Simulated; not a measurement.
# Which isomer of ClH5SiSn gives these data?

These gas-phase data were calculated for one isomer of ClH5SiSn at PBE0-D3(BJ)/def2-SVP (harmonic, unscaled wavenumbers; equilibrium rotational constants with average atomic masses):

```
rotational constants            : 4.526, 1.892, 1.385 GHz
all wavenumbers above 1500 cm⁻¹ : 2254, 2246, 2226, 1941, 1932
dipole moment                   : 2.86 D (PBE0/def2-TZVPD)
```

Candidates:

(1) `Cl[SiH2][SnH3]`, a singlet
(2) `[SiH3][SnH2][Cl]`, a singlet

**Question.** Which candidate do the data belong to?

**Answer.** Candidate (2). 3 modes lie between 2000 and 2380 cm⁻¹, one for each Si–H bond, while (1) has 2.

The same quantities for all candidates:

```
     rotational constants (GHz)   wavenumbers above 1500 cm⁻¹  dipole (D)  E above the lowest, PBE0-D3(BJ)/def2-SVP (kcal/mol)
(1)         9.044, 1.114, 1.019  2242, 2231, 1944, 1940, 1928        1.34                                                  1.9
(2)         4.526, 1.892, 1.385  2254, 2246, 2226, 1941, 1932        2.86                                                  0.0
```

Atoms past krypton carry core potentials. Programs: an electronic-structure code.

Cost: 6 timed runs behind this (inputs of 8 atoms) took 6 to 63 s of wall time each (median 12 s), on 2 threads of Arm Neoverse V2. Launch command: `dft run input.yaml --threads 2 --pin off --max-ram 4350MiB --events-out events.jsonl --progress --plain --runs-dir runs`. The hosts were shared, and the program was a development build.
